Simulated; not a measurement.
Ideal-gas functions of C2H4OSi, SMILES `O=C1C[SiH2]1` at 400 K and 1 bar, from a frequency run at PBE0-D4/def2-TZVP.

Molar mass 72.14 g/mol, point group C1 (symmetry number 1), electronic degeneracy 1, moments of inertia 35.975, 110.05, 136.529 u Å². Harmonic wavenumbers (cm⁻¹, unscaled): 82, 375, 399, 430, 549, 626, 687, 737, 886, 946, 969, 987, 1346, 1878, 2236, 2264, 3086, 3170.

Use S(trans) = R[1.5 ln M + 2.5 ln T − 1.1517]; rotational temperatures θ = 24.2544 K / I; S(rot) = R[ln(√π/σ · √(T³/θAθBθC)) + 1.5]; for each mode x = 1.438777 ν̃/T, S = R[x/(eˣ − 1) − ln(1 − e⁻ˣ)] and H = RT x/(eˣ − 1); 1 cm⁻¹ = 0.0119627 kJ/mol; R = 8.31446 J/(mol·K).

Question: By hand: the entropy, in J/(mol·K).

Answer: Translation 168.3. Rotation: θ = 0.6742, 0.2204, 0.1777 K, giving 107.1. Vibration, mode by mode: 18.50, 6.43, 5.99, 5.47, 3.89, 3.13, 2.63, 2.28, 1.49, 1.26, 1.17, 1.12, 0.39, 0.08, 0.02, 0.02, 0.00, 0.00, in all 53.9. Electronic 0.0. Sum 329.3 J/(mol·K).

Question: By hand: H − E and G − E in kJ/mol, counted from the electronic energy.

Answer: Zero-point energy ½ × 21653 × 0.0119627 = 129.5; thermal vibration 12.4; translation, rotation and pV give 4 RT = 13.3. H − E = 155.2 kJ/mol, and G − E = 155.2 − 400 × 329.3/1000 = 23.5 kJ/mol.

Vibration gives 16 % of the entropy, 18.5 J/(mol·K) of it from the mode under 150 cm⁻¹: soft modes count most, and the harmonic formula is weakest for them. The sum counts one conformer and one mirror image; others add a mixing term.

Wall times of runs on this molecule (8 atoms): PBE0-D4/def2-TZVP relaxation, 40 s; PBE0-D4/def2-TZVP vibrational analysis, 1.7 min. They ran on 2 threads of Arm Neoverse V1. The hosts were shared, so the times are rough. The program was a development build.
